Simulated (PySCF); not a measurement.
**A series of derivatives of [SiH3]C[SiH]1CCN1**

Parent skeleton `[SiH3:1][CH2:2][SiH:3]1[CH2:4][CH2:5][NH:6]1`; one hydrogen on atom 3 is replaced by X. Hydrogens on one atom are averaged.

- shieldings: GIAO PBE0/pcSseg-1
- geometry from GFN2-xTB
- run in PySCF 2.14
- no relativistic terms, rapidly exchanging positions averaged, no solvent model, a single conformation

δ = σ(ref) − σ, references computed at the same level: TMS for 29Si (349.16 ppm), 13C (186.93 ppm), 1H (31.72 ppm); NH3 for 15N (267.73 ppm).

(1) Order these by the shift of H(C2), most shielded first.
A. X = CH2F
B. X = propynyl
C. X = CHO

(2) Order these by the shift of H(C4), most shielded first.
A. X = CH2F
B. X = CHO
C. X = OC2H5

Answers

(1) C (-0.08 ppm), B (0.05 ppm), A (0.17 ppm).

(2) C (1.43 ppm), A (1.60 ppm), B (1.75 ppm).

Experimental scales use liquid or dissolved standards, which lie at an offset from isolated NH3 (liquid NH3: subtract about 20 ppm).

Cost: 7 timed runs behind this (PBE0/pcSseg-1 NMR shielding; inputs of 19 to 24 atoms) took 66 s to 1.8 min of wall time each (median 98 s), on one thread of Arm Neoverse N1. The hosts were shared with other jobs, which can slow a run.
